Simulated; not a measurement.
Species: Po IV. Configuration: [Xe] 4f13 5d9 6s2 6p3 (not the ground configuration).

Method: scalar-relativistic Kohn-Sham, PBE, spin-unpolarised, spherical densities, point nucleus; computed with a radial shooting solver on a logarithmic mesh with Libxc functionals.

Energy parts (hartree):
| part | energy |
|---|---|
| total | -22182.6858 |
| kinetic | 25267.6425 |
| electron-nucleus | -55371.7713 |
| Hartree | 8321.5896 |
| exchange-correlation | -400.1466 |

Orbitals (lengths in bohr, moments of r in powers of bohr; <r^-3> diverges for s and p1/2):
| orbital | occ. | eigenvalue (hartree) | <r^-3> |
|---|---|---|---|
| 1s | 2 | -3430.568 | - |
| 2s | 2 | -621.0160 | - |
| 2p | 6 | -529.8784 | 32580 |
| 3s | 2 | -152.5134 | - |
| 3p | 6 | -126.5767 | 7630 |
| 3d | 10 | -100.9783 | 911.0 |
| 4s | 2 | -37.12433 | - |
| 4p | 6 | -28.59983 | 1919 |
| 4d | 10 | -19.00856 | 205.0 |
| 4f | 13 | -8.50284 | 43.21 |
| 5s | 2 | -8.05632 | - |
| 5p | 6 | -5.56215 | 398.5 |
| 5d | 9 | -2.74483 | 31.65 |
| 6s | 2 | -1.81164 | - |
| 6p | 3 | -1.24683 | 60.54 |

The highest occupied level is 6p at -33.928 eV. Summed over all electrons, <r^2> = 49.81 bohr^2, which gives a Langevin (diamagnetic) susceptibility term of -39.5 x 10^-6 cm^3/mol.

The calculation behind this took 0.15 s of wall time on one thread (processor not recorded).
